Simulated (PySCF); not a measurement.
**No⁸⁹⁺: ionisation energy**

No⁸⁹⁺ [Ne] 3s2 3p1 [3p1/2^1, M_J = 1/2] → No⁹⁰⁺ [Ne] 3s2, as a difference of total energies. Computed with PySCF 2.14 in an uncontracted even-tempered set (17 s from 41 bohr⁻², ratio 2.4; 15 p from 53 bohr⁻², ratio 2.4; 4 d from 170 bohr⁻², ratio 2.6; 4 f from 260 bohr⁻², ratio 2.6), with the two-component X2C-1e Hamiltonian. Correlated levels: 1s2 frozen; the 50 highest virtual spinors dropped. "Screened" scales the spin-orbit matrix elements by Boettger's factors to mimic the two-electron term; Breit and QED terms are absent.

```tsv
method	ionisation energy (eV)
GHF (spin-free)	13834.0
GMP2 (spin-free)	13834.9
GHF (screened spin-orbit)	15198.1
GMP2 (screened spin-orbit)	15197.8
```

Breit and QED terms and the two-electron picture change are absent.

The spin-free rows lack the spin-orbit shift.

For comparison: 15200 ± 300 eV (theoretical estimate listed by NIST; NIST Atomic Spectra Database, ionization energies).
